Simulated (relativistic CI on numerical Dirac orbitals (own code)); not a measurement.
## Energy levels of Cm LXXXVII

Method of calculation: Dirac-Coulomb-Breit CI, separate exchange-only KLI orbitals for each configuration, a model potential for QED, unscaled Slater integrals (own radial code, finite nucleus).

Configuration list (outside the closed core 1s2): 2s2.2p6, 2s2.2p5.3s, 2s2.2p5.3p, 2s2.2p5.3d, 2s.2p6.3s, 2s.2p6.3p, 2s.2p6.3d, 2s2.2p5.4s, 2s2.2p5.4p, 2s2.2p5.4d, 2s2.2p5.4f, 2s2.2p4.3s2, 2s2.2p4.3s.3p, 2s2.2p5.5s, 2s2.2p4.3s.3d, 2s2.2p5.5p, 2s2.2p4.3p2, 2s2.2p5.5d, 2s2.2p5.5f, 2s2.2p5.5g, 2s2.2p4.3p.3d, 2s.2p6.4s, 2s.2p5.3s2, 2s.2p6.4p, 2s2.2p4.3d2, 2s.2p6.4d, 2s.2p6.4f, 2s.2p5.3s.3p, 2s.2p5.3s.3d, 2s.2p5.3p2, 2s.2p5.3p.3d, 2s.2p6.5s, 2s.2p6.5p, 2s.2p6.5d, 2s.2p6.5f, 2s.2p6.5g. Levels of other configurations are missing.

| No. | Configuration | Term | J | E (Ry) | % | Next component (%) | jj configuration (%) |
| --- | --- | --- | --- | --- | --- | --- | --- |
| 1 | 2s2.2p6 | 1S | 0 | 0.00 | 100 |  | closed (100) |
| 2 | 2s2.2p5.3s | 3P° | 2 | 1024.30 | 100 |  | 2p3/2^3 3s (100) |
| 3 | 2s2.2p5.3s | 1P° | 1 | 1025.24 | 66 | 33 3P° | 2p3/2^3 3s (100) |
| 4 | 2s2.2p5.3p | 3D | 2 | 1041.30 | 50 | 33 1D | 2p3/2^3 3p1/2 (100) |
| 5 | 2s2.2p5.3p | 3P | 1 | 1041.31 | 50 | 30 3S | 2p3/2^3 3p1/2 (100) |
| 6 | 2s2.2p5.3p | 3D | 3 | 1140.91 | 100 |  | 2p3/2^3 3p3/2 (100) |
| 7 | 2s2.2p5.3p | 1P | 1 | 1141.02 | 56 | 37 3S | 2p3/2^3 3p3/2 (100) |
| 8 | 2s2.2p5.3p | 3P | 2 | 1142.37 | 67 | 33 1D | 2p3/2^3 3p3/2 (100) |
| 9 | 2s2.2p5.3p | 1S | 0 | 1148.54 | 65 | 35 3P | 2p3/2^3 3p3/2 (100) |
| 10 | 2s2.2p5.3d | 3P° | 0 | 1157.31 | 100 |  | 2p3/2^3 3d3/2 (100) |
| 11 | 2s2.2p5.3d | 3F° | 3 | 1157.97 | 54 | 40 1F° | 2p3/2^3 3d3/2 (100) |
| 12 | 2s2.2p5.3d | 3P° | 1 | 1158.25 | 59 | 37 3D° | 2p3/2^3 3d3/2 (99) |
| 13 | 2s2.2p5.3d | 3D° | 2 | 1159.04 | 54 | 19 1D° | 2p3/2^3 3d3/2 (100) |
| 14 | 2s2.2p5.3d | 3F° | 4 | 1178.72 | 100 |  | 2p3/2^3 3d5/2 (100) |
| 15 | 2s2.2p5.3d | 1D° | 2 | 1179.57 | 47 | 42 3P° | 2p3/2^3 3d5/2 (100) |
| 16 | 2s2.2p5.3d | 3D° | 3 | 1180.56 | 71 | 27 1F° | 2p3/2^3 3d5/2 (100) |
| 17 | 2s2.2p5.3d | 1P° | 1 | 1183.29 | 62 | 24 3P° | 2p3/2^3 3d5/2 (99) |
| 18 | 2s2.2p5.3s | 3P° | 0 | 1379.72 | 100 |  | 2p1/2 2p3/2^4 3s (100) |
| 19 | 2s2.2p5.3s | 3P° | 1 | 1379.94 | 66 | 33 1P° | 2p1/2 2p3/2^4 3s (100) |
| 20 | 2s2.2p5.3p | 3D | 1 | 1395.80 | 74 | 22 1P | 2p1/2 2p3/2^4 3p1/2 (100) |
| 21 | 2s2.2p5.3p | 3P | 0 | 1401.69 | 65 | 35 1S | 2p1/2 2p3/2^4 3p1/2 (100) |
| 22 | 2s.2p6.3s | 3S | 1 | 1434.47 | 100 |  | 2s 3s (100) |
| 23 | 2s.2p6.3s | 1S | 0 | 1438.72 | 100 |  | 2s 3s (100) |
| 24 | 2s.2p6.3p | 3P° | 1 | 1451.61 | 67 | 33 1P° | 2s 3p1/2 (100) |
| 25 | 2s.2p6.3p | 3P° | 0 | 1451.82 | 100 |  | 2s 3p1/2 (100) |
| 26 | 2s2.2p5.4s | 3P° | 2 | 1491.07 | 100 |  | 2p3/2^3 4s (100) |
| 27 | 2s2.2p5.4s | 1P° | 1 | 1491.41 | 67 | 33 3P° | 2p3/2^3 4s (100) |
| 28 | 2s2.2p5.3p | 3D | 2 | 1496.72 | 48 | 32 1D | 2p1/2 2p3/2^4 3p3/2 (97) |
| 29 | 2s2.2p5.3p | 3P | 1 | 1496.79 | 46 | 27 3S | 2p1/2 2p3/2^4 3p3/2 (93) |
| 30 | 2s2.2p5.4p | 3D | 2 | 1498.02 | 48 | 32 1D | 2p3/2^3 4p1/2 (97) |

Energies count from the lowest computed level; ° marks odd parity. Filled j subshells are mostly left out of the jj labels.

The mean weight of the leading LS term, summed over parents, in these 30 levels is 73 %, and that of the leading jj configuration (from the same eigenvectors) 99 %, so jj coupling describes them better and the LS labels are nominal.

At this charge energies of transitions that change n are usually good to better than 1 %, and those within a shell (Δn = 0) to a few per cent.

LS names give the leading component of a level, which can be under half, so a name can repeat, a term be missing and a line seem to break the LS rules.

Time and hardware: the run behind this took 2.2 s of wall time on one thread (processor not recorded).
